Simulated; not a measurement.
Results of a calculation; reference values are marked as such.
Pb IV, configuration [Kr] 4d10 4f14 5s2 5p5 5d10 6s1 7s1 (not the ground configuration). Code: a radial shooting solver on a logarithmic mesh with Libxc functionals. Model: non-relativistic Kohn-Sham, PBE, spin-polarised, spherical densities, point nucleus; open shells are filled with parallel spins first (spin-orbit coupling, left out, can overturn this in heavy ions); relativity is left out, which matters for an element this heavy.

Normalised radial functions P(r) = r R(r), r in bohr:

r         5d down    6s up    6p up
0.002572   0.0001   0.0462   0.0028
0.004123   0.0003   0.0644   0.0068
0.006663   0.0014   0.0817   0.0161
0.01068    0.0050   0.0847   0.0348
0.01726    0.0178   0.0507   0.0682
0.02768    0.0554  -0.0357   0.1087
0.04473    0.1485  -0.1315   0.1152
0.0717     0.2960  -0.0857   0.0148
0.1159     0.3460   0.1434  -0.1532
0.1858    -0.0016   0.1234  -0.0786
0.3002    -0.5081  -0.2574   0.2290
0.4813    -0.1668  -0.0079   0.0263
0.7779     0.7983   0.4310  -0.3886
1.247      0.9631  -0.2340   0.0686
2.015      0.4040  -0.8130   0.7206
3.231      0.0589  -0.4002   0.5145
5.222      0.0016  -0.0459   0.0990
8.371      0.0000  -0.0006   0.0028
13.53      0.0000  0.0000   0.0000

5d down: eigenvalue -60.930 eV, 2 radial nodes at r = 0.186, 0.524 bohr, <r> = 1.22 bohr, 90 % of the charge inside 1.81 bohr. 6s up: eigenvalue -38.941 eV, 5 radial nodes at r = 0.0234, 0.0874, 0.218, 0.484, 1.11 bohr, <r> = 2.20 bohr, 90 % of the charge inside 3.12 bohr. 6p up (empty): eigenvalue -30.322 eV, 4 radial nodes at r = 0.0748, 0.210, 0.493, 1.20 bohr, <r> = 2.51 bohr, 90 % of the charge inside 3.60 bohr.

The run behind this needed 0.35 s on one thread of Intel Xeon Platinum 8488C. The host was shared with other jobs.
